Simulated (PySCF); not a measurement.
A mixed set of molecules.

All values: wB97X-D/def2-SVPD (PySCF) at PBE0-D3(BJ)/def2-SVP geometries, gas phase, one conformer each. Core orbitals are frozen in the response; Δα² is half the sum of the squared differences of the principal polarisabilities. Atoms past krypton carry effective core potentials. The calculation is non-relativistic apart from the core potentials, for arsenic, selenium and bromine too.

(1) Rank by HOMO energy, highest first.
A. `Br[SiH]1SCCS1`
B. `ClB(Cl)I`
C. `N#C[SiH2][AsH2]`
D. `FC[C@@H]1CO1`
E. `[H][Sn]([H])([H])[N]=C=S`
F. `COC[Se][Se]C`

(2) Rank by dipole moment, lowest first.
A. `[Br:1][SiH:2]1[S:3][CH2:4][CH2:5][S:6]1` with Br1–Si2–S3–C4 96°, Si2–S3–C4–C5 48°, S3–C4–C5–S6 -58°, C4–C5–S6–Si2 32°
B. `[CH3:1][O:2][CH2:3][Se:4][Se:5][CH3:6]` with C1–O2–C3–Se4 -68°, O2–C3–Se4–Se5 -65°, C3–Se4–Se5–C6 -92°
C. Sn(NCS)H3 (`S=C=[N][SnH3]`)
D. `[N:1]#[C:2][SiH2:3][AsH2:4]` with C2–Si3–As4–H 75° and 168°
E. `[CH3:1][B:2]([CH3:3])[BH:4][PH:5][SiH3:6]` with B2–B4–P5–Si6 135°
F. `[F:1][CH2:2][C@@H:3]1[CH2:4][O:5]1` with F1–C2–C3–C4 -92° (epifluorohydrin)

(3) Rank by vertical ionisation energy (ΔSCF), lowest first.
A. `FC[C@@H]1CO1`
B. `S=C=[N][SnH3]`
C. `ClB(Cl)I`
D. `COC[Se][Se]C`
E. `N#C[SiH2][AsH2]`
F. `CB(C)BP[SiH3]`

Answers

(1) F (-8.21 eV), E (-8.83 eV), A (-9.12 eV), B (-9.72 eV), C (-9.93 eV), D (-10.26 eV).

(2) F (0.53 D), E (0.88 D), B (1.36 D), A (2.71 D), D (3.86 D), C (4.86 D).

(3) D (8.38 eV), F (8.99 eV), B (9.22 eV), C (10.19 eV), E (10.32 eV), A (10.84 eV).

All values together:

| SMILES | formula | μ (D) | HOMO (eV) | LUMO (eV) | α (Å³) | Δα (Å³) | electrons | α per electron (Å³) | ΔSCF removal energy (eV) |
| --- | --- | --- | --- | --- | --- | --- | --- | --- | --- |
| COC[Se][Se]C | C3H8OSe2 | 1.36 | -8.21 | 0.49 | 15.14 | 5.85 | 102 | 0.148 | 8.38 |
| N#C[SiH2][AsH2] | CH4AsNSi | 3.86 | -9.93 | 0.71 | 11.32 | 4.08 | 64 | 0.177 | 10.32 |
| ClB(Cl)I | BCl2I | 0.24 | -9.72 | -0.35 | 11.25 | 4.69 | 92 | 0.122 | 10.19 |
| [H][Sn]([H])([H])[N]=C=S | CH3NSSn | 4.86 | -8.83 | 0.92 | 12.35 | 8.87 | 82 | 0.151 | 9.22 |
| FC[C@@H]1CO1 | C3H5FO | 0.53 | -10.26 | 2.45 | 5.94 | 1.22 | 40 | 0.148 | 10.84 |
| CB(C)BP[SiH3] | C2H11B2PSi | 0.88 | -8.92 | 0.27 | 16.81 | 6.68 | 62 | 0.271 | 8.99 |
| Br[SiH]1SCCS1 | C2H5BrS2Si | 2.71 | -9.12 | 1.01 | 15.93 | 4.50 | 98 | 0.163 | 9.32 |

Conformers: `[CH3:1][O:2][CH2:3][Se:4][Se:5][CH3:6]` with C1–O2–C3–Se4 -68°, O2–C3–Se4–Se5 -65°, C3–Se4–Se5–C6 -92°; `[N:1]#[C:2][SiH2:3][AsH2:4]` with C2–Si3–As4–H 75° and 168°; `[F:1][CH2:2][C@@H:3]1[CH2:4][O:5]1` with F1–C2–C3–C4 -92°; `[CH3:1][B:2]([CH3:3])[BH:4][PH:5][SiH3:6]` with B2–B4–P5–Si6 135°; `[Br:1][SiH:2]1[S:3][CH2:4][CH2:5][S:6]1` with Br1–Si2–S3–C4 96°, Si2–S3–C4–C5 48°, S3–C4–C5–S6 -58°, C4–C5–S6–Si2 32°.

**Question.** By how much does the ΔSCF value exceed −ε(HOMO) over the species that have both?

**Answer.** By 0.07 to 0.57 eV, 0.32 eV on average, over 7 species.

Run times: 7 timed runs behind this (TDDFT wB97X-D/def2-SVPD; inputs of 4 to 17 atoms) took 14 s to 2.5 min of wall time each (median 55 s), on one thread (processor not recorded).
